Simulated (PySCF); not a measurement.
# Po²⁺: ionisation energy

Po²⁺ [Xe] 4f14 5d10 6s2 6p2 (3P) → Po³⁺ [Xe] 4f14 5d10 6s2 6p1 (2P), as a difference of total energies. All numbers are calculated (PySCF 2.14, scalar relativity by spin-free X2C-1e, in aug-cc-pwCVTZ-DK3). Correlated levels: valence: [Xe] 4f14 5d10 frozen; valence and next inner shell: [Kr] 4d10 4f14 frozen. The calculations carry no spin-orbit coupling.

```json
{"method": "UHF", "ionisation energy (eV)": "25.628"}
{"method": "LDA", "ionisation energy (eV)": "26.402"}
{"method": "PBE", "ionisation energy (eV)": "26.137"}
{"method": "PBE0", "ionisation energy (eV)": "26.206"}
{"method": "MP2 (valence)", "ionisation energy (eV)": "25.921"}
{"method": "SCS-MP2 (valence)", "ionisation energy (eV)": "25.864"}
{"method": "MP2 (valence and next inner shell)", "ionisation energy (eV)": "26.233"}
```

Question: Estimate what SCS-MP2 (valence and next inner shell) gives.

Answer: 26.082 eV, closest to PBE among the rows shown.

Question: Estimate what r2SCAN gives.

Answer: 26.295 eV, closest to MP2 (valence and next inner shell) among the rows shown.

Spin-orbit coupling is strong in these open shells (close to jj coupling). The scalar numbers leave it out and a first-order estimate fails, so it can dominate the gap to the real levels.

Errors of the correlated levels include the incompleteness of this basis and the frozen core.

For comparison: 27.3 ± 0.7 eV (semi-empirical (NIST evaluation); NIST Atomic Spectra Database, ionization energies).
